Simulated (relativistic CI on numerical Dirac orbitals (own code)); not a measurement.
# Slater and spin-orbit integrals, Bh103+

Computed by Dirac-Coulomb-Breit CI, separate exchange-only KLI orbitals for each configuration, a model potential for QED, unscaled Slater integrals (own radial code, finite nucleus).

Slater integrals F^k, G^k are unscaled and averaged over j, outside the closed core 1s2; ζ comes from projecting the Hamiltonian with its Breit term on Σ l·s of the shell.

- 2s2p: G^1(2s,2p) = 2.4951e+06, ζ(2p) = 4.8357e+07 cm⁻¹; <r>(2s) = 0.04253, <r^2>(2s) = 0.002213, <r>(2p) = 0.04093, <r^2>(2p) = 0.002101 (bohr units).
- 2p²: F^2(2p,2p) = 2.1833e+06, ζ(2p) = 4.8353e+07 cm⁻¹; <r>(2p) = 0.04095, <r^2>(2p) = 0.002103 (bohr units).
- 2p3s: ζ(2p) = 4.873e+07, G^1(2p,3s) = 269240 cm⁻¹; <r>(2p) = 0.04086, <r^2>(2p) = 0.002095, <r>(3s) = 0.1038, <r^2>(3s) = 0.01247 (bohr units).

Averages of the first 10 configurations, taken without configuration mixing, which lowers the lowest level and can move excited configurations by several eV; other configurations of the list can lie among them:

| Configuration | Parity | States | Average energy above the lowest level (eV) |
| --- | --- | --- | --- |
| 2s² | even | 1 | 15.5 |
| 2s2p | odd | 12 | 6340.5 |
| 2p² | even | 15 | 12773.5 |
| 2p3s | odd | 12 | 34156.4 |
| 2p3p | even | 36 | 36041.2 |
| 2s3s | even | 4 | 27761.6 |
| 2s3p | odd | 12 | 29660.3 |
| 2s3d | even | 20 | 30946.7 |
| 2s4s | even | 4 | 36997.3 |
| 2s4p | odd | 12 | 37778.5 |

The run behind this needed 1.1 s on one thread (processor not recorded).
